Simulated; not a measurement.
The rutherfordium ion Rf4+, configuration [Rn] 5f13.75 7p0.25 (fractional occupations, a model configuration). Calculated with a radial shooting solver on a logarithmic mesh with Libxc functionals: Dirac Kohn-Sham, XLYP, spin-unpolarised, spherical densities, finite nucleus; open shells fill j = l - 1/2 first; Fermi nuclear charge, rms radius 5.95 fm (estimated from 0.836 A^(1/3) + 0.57 fm).

Normalised radial functions P(r) = r R(r) (large component), r in bohr:

```
   r/bohr * 6p3/2 (the largest magnitude, 0.971, reaches the edge; | marks zero)
0.0005686                             *
0.0007768                             *
 0.001061                             *
  0.00145                             *
 0.001981                             *
 0.002706                             *
 0.003697                             |*
  0.00505                             |*
 0.006899                             |*
 0.009426                             | *
  0.01288                             |  *
  0.01759                             |   *
  0.02403                             |    *
  0.03283                             |    *
  0.04485                             | *
  0.06128                           * |
  0.08372                       *     |
   0.1144                       *     |
   0.1562                             |*
   0.2135                             |        *
   0.2916                             |     *
   0.4016                    *        |
   0.5486               *             |
   0.7495                             |*
    1.024                             |                    *
    1.399                             |                          *
    1.911                             |                  *
    2.611                             |       *
    3.567                             | *
    4.873                             *
    6.657                             *
    9.095                             *
```

6p3/2: eigenvalue -68.092 eV, 4 radial nodes at r = 0.0534, 0.149, 0.335, 0.735 bohr, <r> = 1.49 bohr, 90 % of the charge inside 2.13 bohr.

Timing: the calculation behind this took 0.31 s of wall time on one thread (processor not recorded).
